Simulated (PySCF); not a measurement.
C$_{4}$H$_{5}$Si, charge -1, singlet, geometry from GFN2-xTB of the parent state (a state made from the parent by changing its charge) (in this run its highest filled SCF level lies above zero, so its values depend strongly on the basis, on diffuse functions most of all); R2SCAN/STO-3G (PySCF).

Here is a job for PySCF.
```python
from pyscf import gto, scf, dft

mol = gto.Mole()
mol.atom = '''
    C     0.445914   -1.251631   -0.250161
    C    -0.854273   -1.187022   -0.476427
    C    -1.450411    0.135479   -0.235507
    C    -0.612098    1.093081    0.176771
    Si    1.146253    0.395681    0.320147
    H    -1.481545   -1.999804   -0.810576
    H    -2.511765    0.272484   -0.397747
    H    -0.948085    2.096591    0.381372
    H     2.077680    0.986420   -0.636471
    H     1.641373    0.365331    1.693311
'''
mol.basis = 'sto-3g'
mol.charge = -1
mol.spin = 0
mol.verbose = 4
mol.build()

mf = dft.RKS(mol)
mf.xc = 'r2scan'
mf.kernel()
```

Output, abridged:

```
PySCF version 2.14.0

[INPUT] verbose = 4
[INPUT] num. atoms = 10
[INPUT] num. electrons = 44
[INPUT] charge = -1
[INPUT] spin (= nelec alpha-beta = 2S) = 0
[INPUT] symmetry False subgroup None
[INPUT] Mole.unit = angstrom
[INPUT] Symbol           X                Y                Z      unit          X                Y                Z       unit  Magmom
[...]
nuclear repulsion = 191.649521376373
number of shells = 22
number of NR pGTOs = 102
number of NR cGTOs = 34
basis = sto-3g
ecp = {}

******** <class 'pyscf.dft.rks.RKS'> ********
method = RKS
initial guess = minao
damping factor = 0
level_shift factor = 0
DIIS = <class 'pyscf.scf.diis.CDIIS'>
diis_start_cycle = 1
diis_space = 8
diis_damp = 0
SCF conv_tol = 1e-09
SCF conv_tol_grad = None
SCF max_cycles = 50
direct_scf = True
direct_scf_tol = 1e-13
XC library pyscf.dft.libxc version 7.1.2
    S. Lehtola, C. Steigemann, M. J. T. Oliveira, and M. A. L. Marques,  SoftwareX 7, 1–5 (2018)
XC functionals = r2scan
    J. W. Furness, A. D. Kaplan, J. Ning, J. P. Perdew, and J. Sun,  J. Phys. Chem. Lett. 11, 8208–8215 (2020)
    J. W. Furness, A. D. Kaplan, J. Ning, J. P. Perdew, and J. Sun,  J. Phys. Chem. Lett. 11, 9248–9248 (2020)
    J. W. Furness, A. D. Kaplan, J. Ning, J. P. Perdew, and J. Sun,  J. Phys. Chem. Lett. 11, 8208–8215 (2020)
    J. W. Furness, A. D. Kaplan, J. Ning, J. P. Perdew, and J. Sun,  J. Phys. Chem. Lett. 11, 9248–9248 (2020)
radial grids:
    Treutler-Ahlrichs [JCP 102, 346 (1995); DOI:10.1063/1.469408] (M4) radial grids

becke partition: Becke, JCP 88, 2547 (1988); DOI:10.1063/1.454033
pruning grids: <function nwchem_prune>
grids dens level: 3
symmetrized grids: False
atomic radii adjust function: <function treutler_atomic_radii_adjust>
small_rho_cutoff = 0
Set gradient conv threshold to 3.16228e-05
Initial guess from minao.
tot grids = 124696
init E= -439.868462420052
[...]
cycle= 1 E= -439.177044184709  delta_E= 0.691  |g|= 0.571  |ddm|= 4.39
[...]
cycle= 2 E= -437.855450888079  delta_E= 1.32  |g|= 1.58  |ddm|= 4.06
[...]
cycle= 3 E= -439.24182914992  delta_E= -1.39  |g|= 0.419  |ddm|= 3.85
[...]
cycle= 4 E= -439.307352405329  delta_E= -0.0655  |g|= 0.113  |ddm|= 0.752
[...]
cycle= 5 E= -439.302974041682  delta_E= 0.00438  |g|= 0.159  |ddm|= 0.336
[...]
cycle= 6 E= -439.311145198939  delta_E= -0.00817  |g|= 0.026  |ddm|= 0.242
[...]
cycle= 7 E= -439.311396462616  delta_E= -0.000251  |g|= 0.00462  |ddm|= 0.0453
[...]
cycle= 8 E= -439.311402897499  delta_E= -6.43e-06  |g|= 0.000718  |ddm|= 0.0062
[...]
cycle= 9 E= -439.311403121588  delta_E= -2.24e-07  |g|= 0.000129  |ddm|= 0.00167
[...]
cycle= 10 E= -439.311403128988  delta_E= -7.4e-09  |g|= 1.87e-05  |ddm|= 0.000274
[...]
cycle= 11 E= -439.311403129141  delta_E= -1.53e-10  |g|= 1.97e-06  |ddm|= 3.86e-05
[...]
Extra cycle  E= -439.311403129136  delta_E= 5.34e-12  |g|= 4.5e-06  |ddm|= 1.11e-05
converged SCF energy = -439.311403129136
```
